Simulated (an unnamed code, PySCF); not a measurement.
CH4Cl2OSn, singlet, at a GFN2-xTB geometry (such geometries of metal compounds can be far from the true shape) (all electrons, no relativity), with bond 7-1 at 1.4 times its length. Base run: PySCF with CASSCF(2,3)/STO-3G.

PySCF was given this input:
```python
from pyscf import gto, scf, mcscf
import numpy

mol = gto.M(
    atom='''
C     2.15285455   -1.02122552   -0.08713899
Sn    0.13057610   -0.19100717   -0.07455816
O    -1.01528858   -1.49310047   -1.02489361
Cl   -0.13987354    1.81572092   -1.19944321
Cl   -0.84458512    0.08913505    2.00964870
H     2.35023210   -1.43752750    0.89320486
H     3.12024527    0.10201167   -0.40939956
H     2.17286336   -1.78974799   -0.84980965
H    -1.95476939   -1.31384704   -1.04967237
''',
    basis='sto-3g',
    verbose=3,
)

mf = scf.RHF(mol)
mf.kernel()
mc = mcscf.CASSCF(mf, 3, 2)
mc.fix_spin_(ss=0.0)
mc.kernel()
occ = numpy.linalg.eigvalsh(mc.fcisolver.make_rdm1(mc.ci, mc.ncas, mc.nelecas))[::-1]
ss = mc.fcisolver.spin_square(mc.ci, mc.ncas, mc.nelecas)[0]
print('natural occupations', occ.round(4), ' <S^2>', round(ss, 4))
```

Programs used: unnamed code, PySCF; a row that names a program was run with it.

The base run was repeated with changes; each row names its change, and settings that it needs were set with it.

```tsv
change	ΔE vs base (mEh)	natural occupations	<S^2> of the state
base	0.000	1.97 0.03 0.00	0.00
orbitals = fixed (CASCI); correction = SC-NEVPT2	[?]	2.00 0.00 0.00	0.00
active space = 4 electrons, 4 orbitals	-41.455	1.97 1.92 0.08 0.03	0.00
code = unnamed	-21.961	-	-
correction = SC-NEVPT2	[?]	1.97 0.03 0.00	0.00
active space = 8 electrons, 8 orbitals	[?]	[?]	0.00
active space = 6 electrons, 6 orbitals	-41.830	1.98 1.97 1.96 0.04 0.03 0.02	0.00
fix_spin_ = off	0.000	1.97 0.03 0.00	0.00
start = MP2 natural orbitals	-21.978	1.92 0.08 0.00	0.00
state_average = 2 states	23.425	-	-
orbitals = fixed (CASCI)	16.879	2.00 0.00 0.00	0.00
```

Problem. Some entries are withheld; supply them.

Solution. 
- orbitals = fixed (CASCI); correction = SC-NEVPT2, ΔE vs base (mEh): -124.1
- correction = SC-NEVPT2, ΔE vs base (mEh): -127.3
- active space = 8 electrons, 8 orbitals, ΔE vs base (mEh): -49.364
- active space = 8 electrons, 8 orbitals, natural occupations: 1.99 1.97 1.97 1.96 0.04 0.03 0.03 0.01

Active orbitals are taken around the Fermi level unless the row says otherwise; CASSCF can end in different local minima, and two programs can end on different orbitals. State-averaged rows give the lowest state.
